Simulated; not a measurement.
`[CH3][SnH2][SiH3]` + `C[CH2][AlH][OH]` → `C[CH2][AlH][O][SiH3]` + `[CH3][SnH3]`  (cleavage of the Si–Sn bond)

Program: an electronic-structure code. Geometries: PBE0-D4/def2-TZVP. ΔE: electronic, gas phase. CBS: MP2 limit from def2 TZ/QZ plus the TZ coupled-cluster correction, frozen cores. Functionals use def2-TZVPP. B3LYP here is the variant with VWN-RPA as its local correlation; programs differ in this. def2 core potentials past Kr. For Sn outer-core shells are correlated without core-valence functions, which leaves a few kJ/mol of doubt a bond. One conformer a species, not always the lowest.

```json
{"level": "LDA (SPW92)", "ΔE (kcal/mol)": "-15.3"}
{"level": "B3LYP-D4", "ΔE (kcal/mol)": "-20.1"}
{"level": "CCSD/def2-SVP", "ΔE (kcal/mol)": "-19.9"}
{"level": "HF/def2-TZVPP", "ΔE (kcal/mol)": "-26.9"}
```

Problem. What does CCSD(T)/CBS give? (Best estimate.)

Solution. The calculation gave: -18.9 kcal/mol. The listed levels differ from it by 3.6, -1.2, -1.0, -8.0 kcal/mol.

Largest T1 diagnostic among the species: 0.012.

In def2-TZVPP, CCSD(T) changes the Hartree–Fock value by +6.6 kcal/mol (the triples alone add +0.9 kcal/mol) and MP2 changes it by +6.4 kcal/mol. From r2SCAN to r2SCAN0 (25 % exact exchange), in def2-TZVPP and without D4, ΔE moves by −0.8 kcal/mol. Leaving LDA and LC-ωPBE aside and taking each functional with its dispersion term where it has one, the values, not all of them listed here, spread over 8.3 kcal/mol, from BHLYP-D4 to PBE-D4. LDA lies −1.0 kcal/mol from PBE without D4.

CCSD(T)/CBS has its own doubt, a few kJ/mol and more with outer-core shells, so smaller differences from it don't rank the levels.

Wall times of runs on species here (8 to 14 atoms): PBE-D4/def2-TZVPP single point (4 runs), 0.9 to 2.9 s each on 2 to 4 threads; LC-wPBE/def2-TZVPP single point (2 runs), 2.5 to 3 s each on 4 threads; B3LYP-D4/def2-TZVPP single point (4 runs), 1.2 to 5.5 s each on 2 to 4 threads; PBE0-D4/def2-TZVP vibrational analysis (4 runs), 30 s to 3.3 min each on 2 to 4 threads. The processor was AMD EPYC 7B13 (where recorded). Some hosts were shared, so the times are rough. The program was a development build.
